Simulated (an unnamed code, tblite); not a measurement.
Ligand exchange: B(CH3)2(SiH3) + CH9NSi2 → B(CH3)(SiH3)2 + C2H9NSi

Gas-phase species: B(CH3)2(SiH3), singlet; CH9NSi2 `CN([SiH3])[SiH3]`, singlet; B(CH3)(SiH3)2, singlet; C2H9NSi `CN(C)[SiH3]`, singlet. The partners trade CH3 for SiH3: B–CH3 and N–SiH3 bonds give way to B–SiH3 and N–CH3.

Shapes, held fixed at every level: PBE0-D4/def2-TZVP. Programs: unnamed code, tblite 0.8.0. The zero-point and thermal change to 298 K, harmonic and unscaled (PBE0-D4/def2-TZVP), is +1.6 kJ/mol.

```
                level                   kind  ΔH(298 K) (kJ/mol)  less CCSD(T)/CBS estimate
             GFN2-xTB         semi-empirical              +113.8                      -32.8
        HF/def2-TZVPP           Hartree–Fock              +151.7                       +5.1
     SPW92/def2-TZVPP                    LDA              +129.0                      -17.6
 r2SCAN-D4/def2-TZVPP               meta-GGA              +142.1                       -4.5
r2SCAN0-D4/def2-TZVPP          global hybrid              +145.1                       -1.5
    B2PLYP/def2-TZVPP          double hybrid              +146.3                       -0.3
     CCSD(T)/def2-SVP  coupled cluster or CI              +128.9                      -17.7
 CCSD(T)/CBS estimate  coupled cluster or CI              +146.6                        0.0
```

The highest level, CCSD(T)/CBS estimate, gives ΔH(298 K) = +146.6 kJ/mol; the levels span +113.8 to +151.7. The column of differences is taken from that level and isn't an error. No measured value is set beside it here. The CBS estimate extrapolates MP2 from def2-TZVPP and def2-QZVPP and adds CCSD(T) − MP2 in the triple-zeta set, cores frozen.

The unnamed code was a development build.
